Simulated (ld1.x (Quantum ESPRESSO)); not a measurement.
# Building the PAW potential for actinium (Ac) (PBE, scalar-relativistic).

ld1.x (Quantum ESPRESSO) 7.5 was run on this input:

```
&input
   title='Ac', zed=89., rel=1, dft='PBE', iswitch=3,
   config='[Rn] 5f0 6d1 7s1 7p0',
   nld=4, rlderiv=4.55, eminld=-5.0, emaxld=5.0, deld=0.02
 /
 &inputp
   pseudotype=3, lpaw=.true., tm=.true., lloc=-2, rcloc=3.25,
   nlcc=.true., new_core_ps=.true.,
   which_augfun='BESSEL', rmatch_augfun=1.10,
   file_pseudopw='Ac.UPF', file_wfcaegen='ae.wfc', file_wfcncgen='nc.wfc', file_beta='beta', file_chi='chi', file_wfcusgen='us.wfc'
 /
8
6S  1  0   2.00   0.00  2.35  2.75  0.0
7S  2  0   1.00   0.00  2.35  2.75  0.0
6P  2  1   6.00   0.00  3.15  3.50  0.0
7P  3  1   0.00   0.00  3.15  3.50  0.0
6D  3  2   1.00   0.00  3.40  4.20  0.0
6D  3  2   0.00  -0.05  3.40  4.20  0.0
5F  4  3   0.00   0.00  1.55  1.95  0.0
5F  4  3   0.00   0.40  1.55  1.95  0.0
 &test
   configts(1)='5f0 6s2 6p6 6d1 7s1 7p0'
 /
```

Command:

```bash
ld1.x < Ac.in > Ac.out
```

Resulting log (shortened: banner, matrices, multipoles, cross overlaps and the repeated all-electron block are left out):

```
[... start of the log left out ...]
      Wfc-us  6S rcutus= 2.749  Estimated cut-off energy=     7.54 Ry
      Wfc-us  7S rcutus= 2.749  Estimated cut-off energy=    15.30 Ry
      Wfc-us  6P rcutus= 3.530  Estimated cut-off energy=     7.09 Ry
      Wfc-us  7P rcutus= 3.530  Estimated cut-off energy=    13.31 Ry
      Wfc-us  6D rcutus= 4.205  Estimated cut-off energy=     6.66 Ry
      Wfc-us  6D rcutus= 4.205  Estimated cut-off energy=    11.31 Ry
      Wfc-us  5F rcutus= 1.937  Estimated cut-off energy=    41.57 Ry
      Wfc-us  5F rcutus= 1.937  Estimated cut-off energy=    46.77 Ry

     Required augmentation: BESSEL   radius:    1.100000
     Suggested rho cutoff for augmentation: 126.86 Ry

     Estimated PAW energy = -936.996628 Ryd

     ------------------- End of pseudopotential generation -------------------

     Computing logarithmic derivative in   4.56142

       Warning: n=1, l=0 expected 0 nodes, found 1
       Setting wfc to zero for this iteration
       (This warning will only be printed once per wavefunction)

       Warning: n=2, l=1 expected 0 nodes, found 1
       Setting wfc to zero for this iteration
       (This warning will only be printed once per wavefunction)

       Zero norm: self consistency problem; state:  3 (l=  1, j=0.0)

 %%%%%%%%%%%%%%%%%%%%%%%%%%%%%%%%%%%%%%%%%%%%%%%%%%%%%%%%%%%%%%%%%%%%%%%%%%%%%%
     Error in routine new_paw_hamiltonian (1):
     negative rho
 %%%%%%%%%%%%%%%%%%%%%%%%%%%%%%%%%%%%%%%%%%%%%%%%%%%%%%%%%%%%%%%%%%%%%%%%%%%%%%

     stopping ...
```

The run stopped because the pseudo-density turned negative during the self-consistent test, most likely because a state had been found with a wrong node count and its wave set to zero before.

The run took about 1.4 s on one core of a shared server CPU.
